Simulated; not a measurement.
The thorium ion Th+, configuration [Rn] 6d1 7p2 (not the ground configuration).

All-electron calculation, scalar-relativistic Kohn-Sham, SCAN, spin-polarised, spherical densities, finite nucleus; open shells are filled with parallel spins first (spin-orbit coupling, left out, can overturn this in heavy ions); meta-GGA in the generalised Kohn-Sham scheme; Fermi nuclear charge, rms radius 5.7848 fm. Program: a radial shooting solver on a logarithmic mesh with Libxc functionals.

Energy parts (eV):
total: -719386.99
kinetic: 837674.75
electron-nucleus: -1812471.76
Hartree: 267780.75
exchange-correlation: -12370.75

Orbitals (lengths in bohr, moments of r in powers of bohr; r(90%) holds 90 % of the orbital's charge):
| orbital | occ. | eigenvalue (eV) | r(90%) | <1/r> |
|---|---|---|---|---|
| 1s up | 1 | -110041.7 | 0.0261 | 117.9 |
| 1s down | 1 | -110041.7 | 0.0261 | 117.9 |
| 2s up | 1 | -20450.05 | 0.0924 | 27.81 |
| 2s down | 1 | -20450.03 | 0.0924 | 27.81 |
| 2p up | 3 | -17121.57 | 0.0897 | 23.49 |
| 2p down | 3 | -17121.55 | 0.0897 | 23.49 |
| 3s up | 1 | -5148.855 | 0.224 | 10.27 |
| 3s down | 1 | -5148.842 | 0.224 | 10.27 |
| 3p up | 3 | -4215.240 | 0.234 | 9.050 |
| 3p down | 3 | -4215.224 | 0.234 | 9.050 |
| 3d up | 5 | -3373.174 | 0.220 | 8.409 |
| 3d down | 5 | -3373.152 | 0.220 | 8.409 |
| 4s up | 1 | -1310.194 | 0.474 | 4.468 |
| 4s down | 1 | -1310.165 | 0.474 | 4.468 |
| 4p up | 3 | -1003.679 | 0.514 | 3.957 |
| 4p down | 3 | -1003.654 | 0.514 | 3.957 |
| 4d up | 5 | -683.6912 | 0.549 | 3.572 |
| 4d down | 5 | -683.6584 | 0.549 | 3.572 |
| 4f up | 7 | -342.3892 | 0.576 | 3.220 |
| 4f down | 7 | -342.3490 | 0.576 | 3.220 |
| 5s up | 1 | -297.0406 | 0.986 | 1.986 |
| 5s down | 1 | -296.9443 | 0.986 | 1.986 |
| 5p up | 3 | -203.8842 | 1.12 | 1.722 |
| 5p down | 3 | -203.7810 | 1.12 | 1.722 |
| 5d up | 5 | -102.3200 | 1.35 | 1.420 |
| 5d down | 5 | -102.1525 | 1.35 | 1.421 |
| 6s up | 1 | -56.7454 | 2.17 | 0.8548 |
| 6s down | 1 | -56.4868 | 2.18 | 0.8533 |
| 6p up | 3 | -33.7059 | 2.66 | 0.6956 |
| 6p down | 3 | -33.2946 | 2.62 | 0.7009 |
| 6d up | 1 | -11.6048 | 4.21 | 0.4568 |
| 7p up | 2 | -7.5226 | 6.54 | 0.2686 |

The highest occupied level is 7p up at -7.523 eV. The density falls to 0.001 e/bohr^3 at r = 5.63 bohr. Spin moment in Bohr magnetons: 3.

Empty levels of this run are not shown, since the potential may be unsettled where no density lies.

Time and hardware: the calculation behind this needed 0.32 s of wall time on one thread (processor not recorded).
